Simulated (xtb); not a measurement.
thulium atom (Tm), doublet (GFN-xTB shapes and energies of metal compounds can be far from the true ones) (GFN-xTB holds the 4f electrons in the core, so unpaired electrons go into valence orbitals and the state isn't the physical one).

xtb was given this input:
```
$ xtb mol.xyz --gfn 2 --uhf 1 --etemp 5000 --json

# file mol.xyz
1

Tm     0.00000000     0.00000000     0.00000000
```

What does this run give for the total energy (a free energy at this electronic temperature)?


```json
{
  "total energy (a free energy at this electronic temperature)": "-0.8792 Eh"
}
```
